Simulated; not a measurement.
Program: an electronic-structure code.

input.yaml

```yaml
crystal:
  periodic: [false, false, false]
  atoms:
    - { symbol: C, position_ang: [-0.764407, 1.371344, -0.494503] }
    - { symbol: Cu, position_ang: [0.204749, -0.177954, -0.000909] }
    - { symbol: O, position_ang: [1.240654, -1.813334, 0.512349] }
    - { symbol: H, position_ang: [-1.321957, 1.777662, 0.355028] }
    - { symbol: H, position_ang: [-1.478122, 1.143323, -1.292562] }
    - { symbol: H, position_ang: [-0.08377, 2.147412, -0.858857] }
    - { symbol: H, position_ang: [1.450664, -1.825989, 1.452183] }
    - { symbol: H, position_ang: [0.752199, -2.622464, 0.327272] }
basis:
  gaussian: { orbitals: def2-TZVP }
hamiltonian:
  xc: pbe0
neb:
  order_check: false
  images: 2
  f_tol: 0.05
  max_iterations: 8
  climbing: false
  final_atoms:
    - { symbol: C, position_ang: [-0.76452826, 1.37116367, -0.49426483] }
    - { symbol: Cu, position_ang: [0.01717697, -0.22893421, 0.1473483] }
    - { symbol: O, position_ang: [0.8384579, -1.92354538, 0.83133565] }
    - { symbol: H, position_ang: [-1.32605668, 1.87074348, 0.30162578] }
    - { symbol: H, position_ang: [-1.4559281, 1.15980411, -1.31628828] }
    - { symbol: H, position_ang: [-0.00123435, 2.06450095, -0.86089855] }
    - { symbol: H, position_ang: [1.68082299, -1.76261076, 1.2696281] }
    - { symbol: H, position_ang: [1.01129952, -2.55112186, 0.12151484] }
  initial_path: idpp
  relax_end_points: true
```

Launched with:

```bash
$ dft run input.yaml --threads 2 --pin off --max-ram 3072MiB --backend cpu --events-out ev --progress --plain --runs-dir out
```

Q: Does this input run?

A: The program refused the input.

```
Error: invalid value for `basis.gaussian`: such a run doesn't read neb.relax_end_points; remove what it names
```

Run time: the PBE0/def2-TZVP path search behind this (8 atoms in its input) lasted 0.03 s of wall time on 2 threads of Intel Xeon Platinum 8259CL (Skylake/Cascade Lake). The host was shared with other jobs. The program was a development build.
